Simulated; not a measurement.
Reaction (formal exchange of groups at a Ga–C bond): `C[C](=O)[GaH][SiH3]` + CH₃OH → `[CH3][GaH][SiH3]` + `CC(=O)O`

Computed with an electronic-structure code on PBE0-D4/def2-TZVP structures; ΔE is electronic, products minus reactants. CCSD(T)/CBS is the MP2 limit (def2-TZVPP, def2-QZVPP) plus CCSD(T) − MP2 in def2-TZVPP, frozen cores. This one scheme is used for every species. DFT in def2-TZVPP. For Ga outer-core shells are correlated without core-valence functions, which leaves a few kJ/mol of doubt a bond. Scalar relativity is left out up to krypton. Each species was taken in one conformer, which may not be the lowest.

CCSD(T)/CBS gives -133.7 kJ/mol.

Task: Another level gave -141.4 kJ/mol. Which?
A. LC-ωPBE/def2-TZVPP
B. CCSD(T)/def2-TZVPP
C. BLYP/def2-TZVPP
D. B97M-V/def2-TZVPP

Result: D. B97M-V -141.4, LC-ωPBE -149.0, BLYP -125.3, CCSD(T)/def2-TZVPP -136.4 kJ/mol.

Largest T1 diagnostic among the species: 0.017.

From r2SCAN to r2SCAN0 (25 % exact exchange), in def2-TZVPP and without D4, ΔE moves by −6.7 kJ/mol. In def2-TZVPP, CCSD(T) changes the Hartree–Fock value by +11.1 kJ/mol (the triples alone add +2.3 kJ/mol) and MP2 changes it by +3.7 kJ/mol. At CCSD(T), def2-SVP lies −8.6 kJ/mol from the extrapolated value and def2-TZVPP −2.7 kJ/mol.

CCSD(T)/CBS has its own doubt, a few kJ/mol and more with outer-core shells, so smaller differences from it don't rank the levels.

Wall-clock times of runs on species here (6 to 12 atoms): PBE0-D4/def2-TZVPP single point (4 runs), 1.1 to 4.9 s each; B97M-V/def2-TZVPP single point (4 runs), 3.1 to 13 s each; MP2/def2-QZVPP single point (3 runs), 8.5 to 36 s each; PBE0-D4/def2-TZVP vibrational analysis (4 runs), 29 s to 4 min each. They ran on 2 to 4 threads of Arm Neoverse V2 (where recorded). Some hosts were shared with other jobs. The program was a development build.
